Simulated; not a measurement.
Species: InH2 (charge -1, singlet). 
Geometry from a B3LYP-D3(BJ)/def2-TZVP optimisation:
```
In
H 1 1.9065
H 1 1.9065 2 92.65
```
Charge -1, spin multiplicity 1.

Parts of the frozen-core correlation energy in def2-SVP (hartree). Frozen orbitals: 9; correlated occupied orbitals by spin: 3 and 3; virtual: 24 and 24.

The Hartree-Fock reference is unstable (checked in the largest basis), which strains HF and MP2. 

```tsv
term	value
reference (HF)	-190.32724
MP2 opposite-spin	[?]
MP2 same-spin	[?]
CCSD correlation	-0.09260
(T)	-0.00160
CCSDT minus CCSD(T)	[?]
CCSDT(Q) minus CCSD(T)	-0.00053
T1 diagnostic	0.016
largest doubles amplitude	0.093
```

### Question
Fill in the missing entries.

### Answer

- MP2 opposite-spin, value: -0.06345
- MP2 same-spin, value: -0.00557
- CCSDT minus CCSD(T), value: -0.00048
